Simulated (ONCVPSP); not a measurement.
## uranium: ONCV pseudisation with PBE, scalar-relativistic reference atom.

The input file (ONCVPSP 4.0.1):

```
# ATOM AND REFERENCE CONFIGURATION
# atsym  z   nc   nv     iexc    psfile
  U 92.00   13    5        4      upf
#
#   n    l    f
    1    0    2.00
    2    0    2.00
    2    1    6.00
    3    0    2.00
    3    1    6.00
    3    2   10.00
    4    0    2.00
    4    1    6.00
    4    2   10.00
    4    3   14.00
    5    0    2.00
    5    1    6.00
    5    2   10.00
    5    3    3.00
    6    0    2.00
    6    1    6.00
    6    2    1.00
    7    0    2.00
#
# PSEUDOPOTENTIAL AND OPTIMIZATION
# lmax
    3
#
#   l,   rc,      ep,       ncon, nbas, qcut
    0    2.55    0.00    4    8    4.90
    1    1.70    0.00    4    8    5.30
    2    2.75    0.00    4    8    4.10
    3    1.70    0.00    3    8   11.50
#
# LOCAL POTENTIAL
# lloc, lpopt,  rc(5),   dvloc0
    4    5    1.40    0.00
#
# VANDERBILT-KLEINMAN-BYLANDER PROJECTORs
# l, nproj, debl
    0    2    2.70
    1    2    2.80
    2    1    2.90
    3    3    3.10
#
# MODEL CORE CHARGE
# icmod, fcfact, rcfact
    2    0.60    0.70
#
# LOG DERIVATIVE ANALYSIS
# epsh1, epsh2, depsh
   -3.00    5.00    0.02
#
# OUTPUT GRID
# rlmax, drl
    6.00    0.01
#
# TEST CONFIGURATIONS
# ncnf
    4
# nvcnf
#   n    l    f
    5
    5    3    3.00
    6    0    2.00
    6    1    6.00
    6    2    1.00
    7    0    1.00
#
    5
    5    3    3.00
    6    0    2.00
    6    1    6.00
    6    2    1.00
    7    0    0.00
#
    5
    5    3    3.00
    6    0    2.00
    6    1    6.00
    6    2    0.00
    7    0    0.00
#
    5
    5    3    3.00
    6    0    2.00
    6    1    6.00
    6    2    2.00
    7    0    1.00
#
```

Command:

```bash
oncvpsp.x < U.dat > U.out
```

The program printed (shortened: citation, most of the input echo, consistency checks and plot data are left out):

```
ONCVPSP  (Optimized Norm-Conservinng Vanderbilt PSeudopotential)
scalar-relativistic version 4.0.1

#   n    l    f        energy (Ha)
    1    0    2.00    -4.2669974E+03
    2    0    2.00    -7.9781210E+02
    2    1    6.00    -6.6231738E+02
    3    0    2.00    -2.0143285E+02
    3    1    6.00    -1.6384138E+02
    3    2   10.00    -1.3135414E+02
    4    0    2.00    -5.1334068E+01
    4    1    6.00    -3.9061909E+01
    4    2   10.00    -2.6749632E+01
    4    3   14.00    -1.3699386E+01
    5    0    2.00    -1.1402963E+01
    5    1    6.00    -7.6150911E+00
    5    2   10.00    -3.6373964E+00
    5    3    3.00    -1.2281280E-01
    6    0    2.00    -1.7587775E+00
    6    1    6.00    -8.5401921E-01
    6    2    1.00    -8.5465327E-02
    7    0    2.00    -1.5559177E-01

Reference configufation results
  iterations    27
  all-electron total energy (Ha)   -2.79790613D+04

Begin loop to  construct optimized pseudo wave functions
and semi-local pseudopoentials for all angular momenta

Calculating optimized projector #   1

 for l=   0

    Fraction of norm inside rc  0.975844
    Optimizing pswf for qcut=   4.89 a_B^-1,  ecut=  11.98 Ha
    Residual kinetic energy error=  2.13D-06 Ha

    Energy error per electron        Cutoff
         Ha          eV             Ha
         0.01000     0.27211        5.50
         0.00100     0.02721        8.06
         0.00010     0.00272        9.70
         0.00001     0.00027       11.24

Calculating optimized projector #   2

 for l=   0

    Fraction of norm inside rc  0.105648
    Optimizing pswf for qcut=   4.89 a_B^-1,  ecut=  11.98 Ha
    Residual kinetic energy error=  5.34D-06 Ha

    Energy error per electron        Cutoff
         Ha          eV             Ha
         0.01000     0.27211        3.69
         0.00100     0.02721        7.85
         0.00010     0.00272        9.89
         0.00001     0.00027       11.67

   Wellstate for l =  1  n =  8
     eigenvalue =   1.9460
     asymptotic potential =   2.4460
     half-point radius =  3.7838

Calculating optimized projector #   1

 for l=   1

    Fraction of norm inside rc  0.457385
    Optimizing pswf for qcut=   5.30 a_B^-1,  ecut=  14.03 Ha
    Residual kinetic energy error=  6.96D-04 Ha

    Energy error per electron        Cutoff
         Ha          eV             Ha
         0.01000     0.27211       10.19
         0.00100     0.02721       13.62
         0.00010     0.00272       35.47
         0.00001     0.00027       64.79

Calculating optimized projector #   2

 for l=   1

    Fraction of norm inside rc  0.084869
    Optimizing pswf for qcut=   5.30 a_B^-1,  ecut=  14.03 Ha
    Residual kinetic energy error=  1.40D-03 Ha

    Energy error per electron        Cutoff
         Ha          eV             Ha
         0.01000     0.27211       10.63
         0.00100     0.02721       15.01
         0.00010     0.00272       80.57
         0.00001     0.00027       96.82

Calculating optimized projector #   1

 for l=   2

    Fraction of norm inside rc  0.422614
    Optimizing pswf for qcut=   4.10 a_B^-1,  ecut=   8.42 Ha
    Residual kinetic energy error=  3.56D-06 Ha

    Energy error per electron        Cutoff
         Ha          eV             Ha
         0.01000     0.27211        3.31
         0.00100     0.02721        4.66
         0.00010     0.00272        5.69
         0.00001     0.00027        7.19

   Wellstate for l =  3  n =  7
     eigenvalue =   2.9772
     asymptotic potential =   3.4772
     half-point radius =  3.2630

   Wellstate for l =  3  n =  8
     eigenvalue =   6.0772
     asymptotic potential =   6.5772
     half-point radius =  3.0558

Calculating optimized projector #   1

 for l=   3

    Fraction of norm inside rc  0.703343
    Optimizing pswf for qcut=  11.50 a_B^-1,  ecut=  66.14 Ha
    Residual kinetic energy error=  4.57D-08 Ha

    Energy error per electron        Cutoff
         Ha          eV             Ha
         0.01000     0.27211       35.62
         0.00100     0.02721       43.19
         0.00010     0.00272       49.64
         0.00001     0.00027       54.85

Calculating optimized projector #   2

 for l=   3

    Fraction of norm inside rc  0.129860
    Optimizing pswf for qcut=  11.50 a_B^-1,  ecut=  66.14 Ha
    Residual kinetic energy error=  6.55D-08 Ha

    Energy error per electron        Cutoff
         Ha          eV             Ha
         0.01000     0.27211       37.06
         0.00100     0.02721       45.65
         0.00010     0.00272       52.06
         0.00001     0.00027       57.42

Calculating optimized projector #   3

 for l=   3

    Fraction of norm inside rc  0.140004
    Optimizing pswf for qcut=  11.50 a_B^-1,  ecut=  66.14 Ha
    Residual kinetic energy error=  7.37D-07 Ha

    Energy error per electron        Cutoff
         Ha          eV             Ha
         0.01000     0.27211       41.59
         0.00100     0.02721       50.02
         0.00010     0.00272       56.55
         0.00001     0.00027       61.37

Construct Vanderbilt / Kleinmman-Bylander projectors

B matrix Hermiticity error, ll=   0
   1   2    1.5397E-04

  Orthonormal projector coefficients  9.7496E+00  1.1467E+00

B matrix Hermiticity error, ll=   1
   1   2   -3.4263E-04

  Orthonormal projector coefficients  9.5849E+00  1.2763E+00

B matrix Hermiticity error, ll=   3
   1   2   -4.8449E-04
   1   3    6.9040E-04
   2   3    3.7000E-04

  Orthonormal projector coefficients -5.0631E+00 -2.1561E+00 -3.0932E-01

Model core correction analysis
  based on d2Exc/dn_idn_j

d2excae - all-electron derivatives

   -1.485514D-02   -1.604885D-02   -1.293747D-02   -5.475494D-03
   -2.919298D-03
   -1.604860D-02   -2.318741D-02   -1.844395D-02   -4.805167D-03
   -1.454789D-03
   -1.293718D-02   -1.844389D-02   -2.027894D-02   -9.527446D-03
   -3.088557D-03
   -5.475229D-03   -4.805032D-03   -9.527320D-03   -1.618437D-02
   -1.595725D-02
   -2.918725D-03   -1.454557D-03   -3.087787D-03   -1.595455D-02
   -2.243101D-02

d2excps - pseudofunction derivatives with no core correction

   -3.137346D-02   -2.880014D-02   -1.812354D-02   -6.385239D-03
   -4.025697D-03
   -2.879855D-02   -3.354785D-02   -1.978795D-02   -5.416648D-03
   -2.652142D-03
   -1.812404D-02   -1.978815D-02   -2.191703D-02   -9.929297D-03
   -3.249756D-03
   -6.385087D-03   -5.416568D-03   -9.929196D-03   -1.617774D-02
   -1.603895D-02
   -4.025273D-03   -2.652145D-03   -3.248965D-03   -1.603625D-02
   -2.256148D-02

rms 2nd derivative error    5.562630E-03

amplitude prefactor, scale prefactor
   17.8070    1.0950

d2excps - pseudofunction derivatives with core correction

   -1.669347D-02   -1.689489D-02   -1.450060D-02   -5.971666D-03
   -2.923275D-03
   -1.689480D-02   -1.870924D-02   -1.694878D-02   -5.142436D-03
   -1.208531D-03
   -1.450028D-02   -1.694856D-02   -2.118826D-02   -9.977013D-03
   -2.972771D-03
   -5.971402D-03   -5.142304D-03   -9.976890D-03   -1.622779D-02
   -1.599945D-02
   -2.922697D-03   -1.208287D-03   -2.971991D-03   -1.599675D-02
   -2.241944D-02

rms 2nd derivative error    1.205458E-03

Pseudoatom total energy  -51.719828

Diagnostic tests using Vanderbilt-Kleinman-Bylander pseudopotentials
  1 or more projectors used as specified by nproj input data

   l    rcore       rmatch      e in        delta e   norm test  slope test

   0   2.5501991   2.6276287  -1.7587775   0.0000022   1.0002316   1.0002218
   0   2.5501991   2.6276287  -0.1555918   0.0000009   1.0000200   1.0000154

   1   1.7080846   1.7599458  -0.8540192  -0.0000058   1.0000814   1.0001149
   1   1.7080846   1.7599458   1.9459808  -0.0000031   1.0006768   1.0006768

   2   2.7564355   2.8401269  -0.0854653   0.0000003   1.0000012   1.0000028

   3   1.7080846   1.7599458  -0.1228128  -0.0000036   1.0001546   1.0001284
   3   1.7080846   1.7599458   2.9771872   0.0000835   1.0003942   1.0003942
   3   1.7080846   1.7599458   6.0771872   0.0000525   1.0005897   1.0005897

 Testing for bound ghosts
   n   l    E NL Schr. Eq   E Basis Diag.   E Cutoff

       0                       -2.310981     40.81  WARNING - GHOST(-)
   1   0       -1.758775       -1.758774     40.81
   2   0       -0.155591       -0.145239     40.81

   2   1       -0.854025       -0.853140    103.32

   3   2       -0.085465       -0.082342     33.87

   4   3       -0.122816       -0.120120    169.17

 Testing for highly-localized positive-energy ghosts
       l    <radius>/rc     E Basis Diag.   E Cutoff

       1        0.759110        3.066214    103.32  WARNING - GHOST(+)

Test configuration 0

   n   l     f        eae           eps        diff
   1   0  2.0000-4266.99739060
   2   0  2.0000 -797.81210092
   2   1  6.0000 -662.31737987
   3   0  2.0000 -201.43285150
   3   1  6.0000 -163.84138161
   3   2 10.0000 -131.35414117
   4   0  2.0000  -51.33406810
   4   1  6.0000  -39.06190904
   4   2 10.0000  -26.74963220
   4   3 14.0000  -13.69938642
   5   0  2.0000  -11.40296255
   5   1  6.0000   -7.61509105
   5   2 10.0000   -3.63739644
   5   3  3.0000   -0.12281280   -0.12281635   -3.55D-06
   6   0  2.0000   -1.75877753   -1.75877535    2.18D-06
   6   1  6.0000   -0.85401921   -0.85402498   -5.77D-06
   6   2  1.0000   -0.08546533   -0.08546499    3.42D-07
   7   0  2.0000   -0.15559177   -0.15559087    8.97D-07

    Total energies and differences
      AE_ref= -2.79790613D+04  AE_tst= -2.79790613D+04  dif=  0.00D+00
      PS_ref= -5.17198282D+01  PS_tst= -5.17198282D+01  dif= -2.13D-14
      PSP excitation error=  2.13D-14

Test configuration 1

   n   l     f        eae           eps        diff
   1   0  2.0000-4267.22104313
   2   0  2.0000 -798.03478132
   2   1  6.0000 -662.54008018
   3   0  2.0000 -201.65515105
   3   1  6.0000 -164.06368288
   3   2 10.0000 -131.57642469
   4   0  2.0000  -51.55645930
   4   1  6.0000  -39.28430099
   4   2 10.0000  -26.97200460
   4   3 14.0000  -13.92171809
   5   0  2.0000  -11.62527633
   5   1  6.0000   -7.83744214
   5   2 10.0000   -3.85978547
   5   3  3.0000   -0.34461621   -0.34518840   -5.72D-04
   6   0  2.0000   -1.98209116   -1.98269402   -6.03D-04
   6   1  6.0000   -1.07717929   -1.07693533    2.44D-04
   6   2  1.0000   -0.28935521   -0.28913450    2.21D-04
   7   0  1.0000   -0.34140755   -0.34145330   -4.58D-05

    Total energies and differences
      AE_ref= -2.79790613D+04  AE_tst= -2.79788149D+04  dif=  2.46D-01
      PS_ref= -5.17198282D+01  PS_tst= -5.14732113D+01  dif=  2.47D-01
      PSP excitation error= -1.61D-04

Test configuration 2

   n   l     f        eae           eps        diff
   1   0  2.0000-4267.48099150
   2   0  2.0000 -798.29341720
   2   1  6.0000 -662.79873955
   3   0  2.0000 -201.91315867
   3   1  6.0000 -164.32168918
   3   2 10.0000 -131.83442462
   4   0  2.0000  -51.81452513
   4   1  6.0000  -39.54235726
   4   2 10.0000  -27.23002865
   4   3 14.0000  -14.17967858
   5   0  2.0000  -11.88304480
   5   1  6.0000   -8.09520317
   5   2 10.0000   -4.11751043
   5   3  3.0000   -0.60026365   -0.60168584   -1.42D-03
   6   0  2.0000   -2.24016461   -2.24166712   -1.50D-03
   6   1  6.0000   -1.33317638   -1.33258048    5.96D-04
   6   2  1.0000   -0.52111479   -0.52055318    5.62D-04

    Total energies and differences
      AE_ref= -2.79790613D+04  AE_tst= -2.79783721D+04  dif=  6.89D-01
      PS_ref= -5.17198282D+01  PS_tst= -5.10301527D+01  dif=  6.90D-01
      PSP excitation error= -4.65D-04

Test configuration 3

psatom: WARNING lschvkbb convergence error n,l,iter=   3   2   4
ea(ii),et,emin,emax -9.272106E-02 -1.019932E-01 -1.019932E-01 -1.019932E-01
run_config: WARNING for fully non-local PS atom, stg. 1
 WARNING no output for configuration 4

Test configuration 4

   n   l     f        eae           eps        diff
   1   0  2.0000-4266.96948057
   2   0  2.0000 -797.78269881
   2   1  6.0000 -662.28797092
   3   0  2.0000 -201.40408178
   3   1  6.0000 -163.81262091
   3   2 10.0000 -131.32521883
   4   0  2.0000  -51.30539253
   4   1  6.0000  -39.03320751
   4   2 10.0000  -26.72088799
   4   3 14.0000  -13.67070581
   5   0  2.0000  -11.37412974
   5   1  6.0000   -7.58604820
   5   2 10.0000   -3.60763891
   5   3  3.0000   -0.09373499   -0.09565543   -1.92D-03
   6   0  2.0000   -1.72740332   -1.73023314   -2.83D-03
   6   1  6.0000   -0.82558353   -0.82538607    1.97D-04
   6   2  2.0000   -0.06892938   -0.06866194    2.67D-04
   7   0  1.0000   -0.14384286   -0.14414943   -3.07D-04

    Total energies and differences
      AE_ref= -2.79790613D+04  AE_tst= -2.79789888D+04  dif=  7.26D-02
      PS_ref= -5.17198282D+01  PS_tst= -5.16468743D+01  dif=  7.30D-02
      PSP excitation error= -3.99D-04
```

Note: ghosts flagged at negative energy: s at -62.9 eV; GHOST(+) flagged for p at 83.4 eV. A true bound ghost makes a file unfit for plane-wave use.

The run took about 7.4 s on one core of a shared server CPU.
